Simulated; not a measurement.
Results of a calculation; reference values are marked as such.
All-electron atom: Ra2+ in [Rn] (the NIST ground configuration). Code: a radial shooting solver on a logarithmic mesh with Libxc functionals. Model: Dirac Kohn-Sham, RPBE, spin-unpolarised, spherical densities, point nucleus.

Normalised radial functions P(r) = r R(r) (large component), r in bohr:

```
   r/bohr * 5p1/2, o 6p1/2 (the largest magnitude, 1.37, reaches the edge; | marks zero, & curves that meet)
 0.001034                             &
 0.001204                             &
 0.001402                             o*
 0.001619                             o*
 0.001885                             o*
 0.002194                             o*
 0.002534                             o*
  0.00295                             o*
 0.003406                             |&
 0.003966                             |o*
 0.004617                             |o*
 0.005332                             |o*
 0.006207                             |o *
 0.007226                             |o *
 0.008345                             |o *
 0.009715                             | o *
  0.01122                             | o  *
  0.01306                             | o  *
  0.01521                             | o   *
  0.01756                             |  o   *
  0.02044                             |  o   *
  0.02361                             |  o    *
  0.02749                             |  o    *
    0.032                             |  o   *
  0.03695                             | o   *
  0.04302                             | o  *
  0.05008                             |o*
  0.05784                             &
  0.06733                         * o |
  0.07776                      *   o  |
  0.09053                   *     o   |
   0.1054                  *      o   |
   0.1217                   *     o   |
   0.1417                       *   o |
    0.165                            *o
   0.1905                             | o   *
   0.2218                             |    o      *
   0.2561                             |     o        *
   0.2982                             |    o         *
   0.3471                             |  o     *
   0.4009                            o|*
   0.4667                   *    o    |
    0.539          *          o       |
   0.6275    *               o        |
   0.7305  *                   o      |
   0.8436    *                     o  |
   0.9821          *                  |  o
    1.143                *            |        o
     1.32                     *       |             o
    1.537                         *   |               o
    1.775                           * |                o
    2.067                            *|              o
    2.406                             *           o
    2.779                             *        o
    3.235                             *    o
    3.766                             *  o
    4.349                             * o
    5.063                             *o
    5.847                             &
    6.807                             &
```

5p1/2: eigenvalue -200.45 eV, 3 radial nodes at r = 0.0565, 0.168, 0.405 bohr, <r> = 0.768 bohr, 90 % of the charge inside 1.10 bohr. 6p1/2: eigenvalue -32.813 eV, 4 radial nodes at r = 0.0564, 0.166, 0.391, 0.909 bohr, <r> = 1.90 bohr, 90 % of the charge inside 2.73 bohr.

The run behind this needed 0.25 s on one thread (processor not recorded).
